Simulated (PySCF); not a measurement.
## `O=CO[C@@H]1[C@@H](C=C)[C@H](F)O1`, C6H7FO3

Geometry:
```
atom   x (Å)   y (Å)   z (Å)
  C1  -2.394  -1.365   0.292
  C2  -1.524  -0.447   0.670
  C3  -0.581   0.229  -0.259
  C4   0.902   0.288   0.165
  O5   1.780  -0.192  -0.823
  C6   2.923  -0.754  -0.430
  O7   3.272  -0.957   0.690
  O8   0.867   1.707   0.217
  C9  -0.478   1.764  -0.177
 F10  -0.636   2.387  -1.375
 H11  -3.062  -1.835   0.992
 H12  -2.474  -1.681  -0.735
 H13  -1.454  -0.138   1.705
 H14  -0.694  -0.112  -1.288
 H15   1.167  -0.146   1.137
 H16   3.496  -1.028  -1.331
 H17  -1.117   2.291   0.541
```

Method: GIAO HF/pcSseg-1 magnetisability, rotational g tensor and spin-rotation constants, non-relativistic, gas phase in PySCF. Geometry: GFN2-xTB.

Task: Give the nuclear spin-rotation constants along the inertial axes (H = +C I·J) beside the isotropic shieldings.

Result: Rotational constants 1.7407, 0.9536, 0.6998 GHz. A star marks the isotopologue with that one atom substituted, in its own axes.
| atom | isotope | Caa (kHz) | Cbb (kHz) | Ccc (kHz) | mean (kHz) | σ (ppm) |
| --- | --- | --- | --- | --- | --- | --- |
| F10 | 19F | 1.010 | 0.753 | 0.660 | 0.808 | 337.2 |
| H11 | 1H | -0.132 | 0.008 | -0.046 | -0.057 | 26.5 |
| H12 | 1H | -0.200 | -0.103 | 0.062 | -0.080 | 26.5 |
| H13 | 1H | -0.199 | -0.098 | 0.064 | -0.078 | 26.0 |
| H14 | 1H | -0.199 | -0.114 | 0.040 | -0.091 | 28.7 |
| H15 | 1H | -0.108 | -0.046 | -0.009 | -0.054 | 25.8 |
| H16 | 1H | -0.059 | -0.081 | 0.013 | -0.043 | 24.1 |
| H17 | 1H | -0.049 | -0.091 | -0.011 | -0.050 | 26.7 |
| C1 | 13C* | 0.318 | 0.270 | 0.298 | 0.295 | 64.2 |
| C2 | 13C* | 0.317 | 0.285 | 0.318 | 0.306 | 56.1 |
| C3 | 13C* | 0.312 | 0.186 | 0.131 | 0.210 | 138.3 |
| C4 | 13C* | 0.468 | 0.199 | 0.156 | 0.274 | 106.2 |
| O5 | 17O* | -0.318 | -0.144 | -0.235 | -0.232 | 123.8 |
| C6 | 13C* | 0.886 | 0.230 | 0.215 | 0.444 | 26.5 |
| O7 | 17O* | -1.069 | -0.115 | -0.331 | -0.505 | -95.9 |
| O8 | 17O* | -0.245 | -0.136 | -0.119 | -0.167 | 212.2 |
| C9 | 13C* | 0.478 | 0.247 | 0.167 | 0.297 | 89.9 |

For the geometry as given, no vibrational averaging.

The PySCF run behind this (17 atoms in its input) took 18 s (wall time) on one thread of Arm Neoverse V2, with a peak memory of 0.91 GiB. The host was shared with other jobs, which can slow a run.
